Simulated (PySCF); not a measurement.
H₂Al₂Br₄, singlet, at a GFN2-xTB geometry (such geometries of metal compounds can be far from the true shape); DF-R2SCAN/STO-3G run with PySCF.

The PySCF input:
```python
from pyscf import gto, scf, dft

mol = gto.Mole()
mol.atom = '''
    Al    1.338832   -0.003249    0.005121
    Al   -1.338832    0.003249   -0.005121
    H     0.002894    1.187589   -0.003176
    Br    2.184071    0.000194    2.062683
    Br    2.199759   -0.010831   -2.045915
    H    -0.002894   -1.187589    0.003176
    Br   -2.199759    0.010831    2.045915
    Br   -2.184071   -0.000194   -2.062683
'''
mol.basis = 'sto-3g'
mol.charge = 0
mol.spin = 0
mol.verbose = 4
mol.build()

mf = dft.RKS(mol)
mf.xc = 'r2scan'
mf.grids.becke_scheme = dft.gen_grid.stratmann
mf = mf.density_fit(auxbasis='def2-universal-jkfit')
mf.kernel()
```

It wrote (shortened):

```
PySCF version 2.14.0

[INPUT] verbose = 4
[INPUT] num. atoms = 8
[INPUT] num. electrons = 168
[INPUT] charge = 0
[INPUT] spin (= nelec alpha-beta = 2S) = 0
[INPUT] symmetry False subgroup None
[INPUT] Mole.unit = angstrom
[INPUT] Symbol           X                Y                Z      unit          X                Y                Z       unit  Magmom
[INPUT]  1 Al     1.338832000000  -0.003249000000   0.005121000000 AA    2.530025806804  -0.006139720179   0.009677287484 Bohr   0.0
[INPUT]  2 Al    -1.338832000000   0.003249000000  -0.005121000000 AA   -2.530025806804   0.006139720179  -0.009677287484 Bohr   0.0
[INPUT]  3 H      0.002894000000   1.187589000000  -0.003176000000 AA    0.005468867404   2.244217958546  -0.006001770172 Bohr   0.0
[INPUT]  4 Br     2.184071000000   0.000194000000   2.062683000000 AA    4.127296026605   0.000366606868   3.897905951796 Bohr   0.0
[INPUT]  5 Br     2.199759000000  -0.010831000000  -2.045915000000 AA    4.156942050047  -0.020467623655  -3.866219024140 Bohr   0.0
[INPUT]  6 H     -0.002894000000  -1.187589000000   0.003176000000 AA   -0.005468867404  -2.244217958546   0.006001770172 Bohr   0.0
[INPUT]  7 Br    -2.199759000000   0.010831000000   2.045915000000 AA   -4.156942050047   0.020467623655   3.866219024140 Bohr   0.0
[INPUT]  8 Br    -2.184071000000  -0.000194000000  -2.062683000000 AA   -4.127296026605  -0.000366606868  -3.897905951796 Bohr   0.0

nuclear repulsion = 1590.67724045097
number of shells = 44
number of NR pGTOs = 276
number of NR cGTOs = 92
basis = sto-3g
ecp = {}

******** <class 'pyscf.df.df_jk.DFRKS'> ********
method = DFRKS
initial guess = minao
damping factor = 0
level_shift factor = 0
DIIS = <class 'pyscf.scf.diis.CDIIS'>
diis_start_cycle = 1
diis_space = 8
diis_damp = 0
SCF conv_tol = 1e-09
SCF conv_tol_grad = None
SCF max_cycles = 50
direct_scf = False
XC library pyscf.dft.libxc version 7.1.2
    S. Lehtola, C. Steigemann, M. J. T. Oliveira, and M. A. L. Marques,  SoftwareX 7, 1–5 (2018)
XC functionals = r2scan
    J. W. Furness, A. D. Kaplan, J. Ning, J. P. Perdew, and J. Sun,  J. Phys. Chem. Lett. 11, 8208–8215 (2020)
    J. W. Furness, A. D. Kaplan, J. Ning, J. P. Perdew, and J. Sun,  J. Phys. Chem. Lett. 11, 9248–9248 (2020)
    J. W. Furness, A. D. Kaplan, J. Ning, J. P. Perdew, and J. Sun,  J. Phys. Chem. Lett. 11, 8208–8215 (2020)
    J. W. Furness, A. D. Kaplan, J. Ning, J. P. Perdew, and J. Sun,  J. Phys. Chem. Lett. 11, 9248–9248 (2020)
radial grids:
    Treutler-Ahlrichs [JCP 102, 346 (1995); DOI:10.1063/1.469408] (M4) radial grids

becke partition: Stratmann, Scuseria, Frisch. CPL, 257, 213 (1996); DOI:10.1016/0009-2614(96)00600-8
pruning grids: <function nwchem_prune>
grids dens level: 3
symmetrized grids: False
atomic radii adjust function: <function treutler_atomic_radii_adjust>
small_rho_cutoff = 0
Set gradient conv threshold to 3.16228e-05
Initial guess from minao.
tot grids = 139672
init E= -10650.9132849039
  HOMO = -0.694183619667018  LUMO = -0.438852872873225  gap/eV = 6.94790
cycle= 1 E= -10664.5880466099  delta_E= -13.7  |g|= 0.689  |ddm|= 3.25
  HOMO = -0.141531559532735  LUMO = -0.0367320127352855  gap/eV = 2.85174
cycle= 2 E= -10664.3038376908  delta_E= 0.284  |g|= 1.13  |ddm|= 3.76
  HOMO = -0.162867212075353  LUMO = 0.0359236206752352  gap/eV = 5.40937
cycle= 3 E= -10664.8373509694  delta_E= -0.534  |g|= 0.0266  |ddm|= 2.32
  HOMO = -0.166509601099207  LUMO = 0.0304614656346217  gap/eV = 5.35986
cycle= 4 E= -10664.8375807614  delta_E= -0.00023  |g|= 0.00998  |ddm|= 0.0798
  HOMO = -0.166625037668303  LUMO = 0.0309213847721301  gap/eV = 5.37551
cycle= 5 E= -10664.8376392932  delta_E= -5.85e-05  |g|= 0.000997  |ddm|= 0.0267
  HOMO = -0.166646686758605  LUMO = 0.0309865571221674  gap/eV = 5.37787
cycle= 6 E= -10664.837639809  delta_E= -5.16e-07  |g|= 1.37e-05  |ddm|= 0.00217
  HOMO = -0.166648323112912  LUMO = 0.0309870585127024  gap/eV = 5.37793
cycle= 7 E= -10664.8376398091  delta_E= -9.46e-11  |g|= 1.3e-06  |ddm|= 4.67e-05
  HOMO = -0.166648217145868  LUMO = 0.0309872678600462  gap/eV = 5.37794
Extra cycle  E= -10664.8376398091  delta_E= -1.09e-11  |g|= 1.09e-06  |ddm|= 6.31e-06
converged SCF energy = -10664.8376398091
```
